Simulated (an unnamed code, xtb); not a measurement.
Molecule: SeCl (charge 0, doublet). SMILES: Cl[Se]

Atoms: Se1, Cl2. Bonds: Se1-Cl2.

Optimised bond lengths (Å) and angles (degrees) at several levels: GFN-FF with xtb; GFN1-xTB with xtb; HF/def2-TZVP with the unnamed code; PBE/def2-TZVP with the unnamed code; wB97X-V/def2-TZVP with the unnamed code.

```json
[
 {"coordinate": "Se1-Cl2", "GFN-FF": "2.158", "GFN1-xTB": "2.132", "HF/def2-TZVP": "2.132", "PBE/def2-TZVP": "2.143", "wB97X-V/def2-TZVP": "…"}
]
```

What belongs in the gaps?


- Se1-Cl2, wB97X-V/def2-TZVP: 2.116
